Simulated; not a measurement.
Reaction (ligand exchange at a Ge–Br bond): `[F][GeH2][Br]` + CH₃NH₂ → `C[NH][GeH2][F]` + HBr

Computed with an electronic-structure code on PBE0-D4/def2-TZVP structures; ΔE is electronic, products minus reactants. CBS: MP2 limit from def2 TZ/QZ plus the TZ coupled-cluster correction, frozen cores. Functionals use def2-TZVPP. B3LYP here is the variant with VWN-RPA as its local correlation; programs differ in this. For Br, Ge outer-core shells are correlated without core-valence functions, which leaves a few kJ/mol of doubt a bond. Scalar relativity is left out up to krypton. Each species was taken in one conformer, which may not be the lowest.

Question: Is it downhill or uphill in electronic energy at CCSD(T)/CBS, and by how much? (Best estimate.)

Answer: The calculation gave: Uphill: ΔE = +55.8 kJ/mol.

Question: What do these levels give: LDA (SPW92), PBE-D4, BLYP-D4, r2SCAN-D4, B3LYP-D4, CAM-B3LYP-D4, revPBE, BHLYP, LC-ωPBE, MP2/def2-SVP, CCSD/def2-TZVPP, MP2/def2-QZVPP? (Estimate.)

Answer: the program gave: LDA (SPW92) 52.5, PBE-D4 62.4, BLYP-D4 58.6, r2SCAN-D4 63.4, B3LYP-D4 60.8, CAM-B3LYP-D4 56.3, revPBE 68.4, BHLYP 65.7, LC-ωPBE 58.2, MP2/def2-SVP 47.1, CCSD/def2-TZVPP 55.6, MP2/def2-QZVPP 56.1 kJ/mol.

Question: What do rigid-rotor, harmonic-oscillator terms from PBE0-D4/def2-TZVP frequencies (298.15 K, 1 bar) make of the CCSD(T)/CBS value? (An estimate is asked.)

Answer: the program gave: ΔZPE = -12.0 kJ/mol, ΔH = +45.8 kJ/mol, ΔS = -17 J/(mol·K), ΔG = +50.8 kJ/mol.

Largest T1 diagnostic among the species: 0.011.

The D4 term adds −3.6 kJ/mol with B3LYP and −2.1 kJ/mol with PBE0; it sums over pairs of atoms, weighted by their polarisabilities, and B3LYP, whose exchange is more repulsive, gets the larger term. In def2-TZVPP, CCSD(T) changes the Hartree–Fock value by −16.1 kJ/mol (the triples alone add −1.5 kJ/mol) and MP2 changes it by −15.1 kJ/mol. At CCSD(T), def2-SVP lies −10.3 kJ/mol from the extrapolated value and def2-TZVPP −1.6 kJ/mol.

Wall-clock times of runs on species here (2 to 10 atoms): LC-wPBE/def2-TZVPP single point, 0.55 s on 2 threads; PBE-D4/def2-TZVPP single point (4 runs), 0.55 to 2.3 s each on 2 to 4 threads; B3LYP-D4/def2-TZVPP single point (4 runs), 0.55 to 3.7 s each on 2 to 4 threads; r2SCAN-D4/def2-TZVPP single point (4 runs), 1.1 to 4.4 s each on 2 to 4 threads; MP2/def2-QZVPP single point (3 runs), 4.9 to 22 s each on 2 to 4 threads; PBE0-D4/def2-TZVP vibrational analysis (4 runs), 3.5 s to 1.9 min each on 2 to 4 threads. They ran on AMD EPYC 7R13 or Arm Neoverse V1 (where recorded). Some hosts were shared, and the program was a development build.
